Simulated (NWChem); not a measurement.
```
             SMILES   formula  geometry optimised at
-  ----------------  --------  ---------------------
A         OB1C=NCO1  C2H4BNO2    PBE-D3(BJ)/def2-SVP
B     C#C[Si@H](C)F   C3H5FSi          PBE0/def2-SVP
C                PB      BPH4          PBE0/def2-SVP
D  [SiH3][GeH2][Cl]  GeSiH5Cl          PBE0/def2-SVP
```

Problem. Rank by dipole moment, lowest first, as NWChem gives it at Hartree-Fock/STO-3G. Flexible species stand in one conformer each, which need not be the lowest.

Solution. C (0.81 D), B (1.22 D), A (1.62 D), D (3.44 D)
